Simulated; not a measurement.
One group Y is varied and pulled off as a radical: adamantane-like cage (HGe)3(YGe)O6. Gas-phase values, no solvent. Each species was relaxed from one start; no search for lower structures was made at this level. Strings in code marks are SMILES.

A: Y = phenyl (adamantane-like cage (HGe)3(phenylGe)O6)
B: group removed as a radical (adamantane-like cage (HGe)3(Ge)O6, radical)
C: Y = trifluoromethyl (adamantane-like cage (HGe)3(trifluoromethylGe)O6)
D: Y = vinyl (adamantane-like cage (HGe)3(vinylGe)O6)
E: Y = ethyl (adamantane-like cage (HGe)3(ethylGe)O6)

Order them by dipole moment (lowest first) at the level PBE-D3(BJ)/def2-SVP // PBE0-D3(BJ)/def2-SVP run with an electronic-structure code.

B (0.65 D), D (1.38 D), E (1.54 D), C (1.65 D), A (1.83 D)
